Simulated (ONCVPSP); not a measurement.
**Before and after: ONCV potential for plutonium (Pu)**

* Element: Pu (Z = 94)
* Generator: ONCVPSP 4.0.1
* Type: optimised norm-conserving Vanderbilt (ONCV)
* Functional: PBEsol
* Relativity: scalar-relativistic
* Frozen core: [Xe] 4f14 5d10
* Valence charge: 16
* Reference configuration: 5f6 6s2 6p6 7s2
* Partial waves: 6s+7s: rc 2.65 bohr, ncon 3, nbas 7, qcut 5.5 1/bohr, 2 projectors; 6p: rc 2.95 bohr, ncon 5, nbas 9, qcut 4.3 1/bohr, 2 projectors, debl 1.5 Ha; d scattering state at 0.3 Ha: rc 3.00 bohr, ncon 4, nbas 7, qcut 2.7 1/bohr, 3 projectors, debl 3.6 Ha; 5f: rc 1.55 bohr, ncon 4, nbas 9, qcut 11.8 1/bohr, 1 projector
* Local potential: polynomial inside 1.40 bohr (lpopt 5, dvloc0 1 Ha)
* Core correction: Teter function, fcfact 3.25, rcfact 1.7

In the d channel the program set the typed energies aside and used 0.050, 3.650, 7.250 Ha.

Change: all radii but the core radius scaled by about 1.08 (s 2.88, p 3.20, d 3.24, f 1.68 bohr); local potential polynomial inside 1.52 bohr (lpopt 5, dvloc0 1 Ha).

Cutoffs: the cutoffs (Ha) at which the residual kinetic energy of the hardest occupied pseudo-wave falls to 1 and 0.1 mHa per electron; they do not see the model core or the augmentation charge, which bear on the density cutoff. Errors are all-electron minus pseudo energies relative to the spin-unpolarised reference configuration.

Q: How do hardness, ghosts and transferability respond?

A: The potential gets neither clearly harder nor softer (50 Ha and 56 Ha → 46 Ha and 53 Ha); the bound ghosts move from s to d; the lowest positive-energy flag moves from p at 66.0 eV to s at 14.2 eV; of the 3 tests that both files solve, the error grows in 1 and shrinks in 0 by more than 15 % and 0.3 meV (median size 5.0 → 18.9 meV).

| quantity | base | changed |
| --- | --- | --- |
| cutoff, loose | 50 Ha | 46 Ha |
| cutoff, tight | 56 Ha | 53 Ha |
| loose cutoff by channel | s 8.4 Ha, p 5.1 Ha, f 50 Ha | s 7.5 Ha, p 5.3 Ha, f 46 Ha |
| bound ghosts | s | d |
| GHOST(+) flags under 300 eV | p at 66.0 eV, d at 261.8 eV | s at 14.2 eV, p at 81.6 eV, d at 89.3 eV |
| tests with a reliable result | 3 of 4 | 3 of 4 |
| error for 5f6 6s2 6p6 7s1, meV [ΔE 6.36 eV] | -5.0 | -4.8 |
| error for 5f6 6s2 6p6 7s0, meV [ΔE 18.01 eV] | -19 | -19 |
| error for 5f6 6s2 6p6 6d0.5 7s1.5, meV [ΔE 1.28 eV] | -4.0 | -93 |
| rms error of d²Exc/dni dnj with the model core, mHa | 2.26 | 2.30 |

 A true bound ghost makes a file unfit for plane-wave use even where its test errors are small: the radial tests pick states by their node count and pass the ghost by.

Cost: of two timed runs behind this, the shorter took 7.2 s of wall time and the longer 7.4 s, on one thread (processor not recorded).
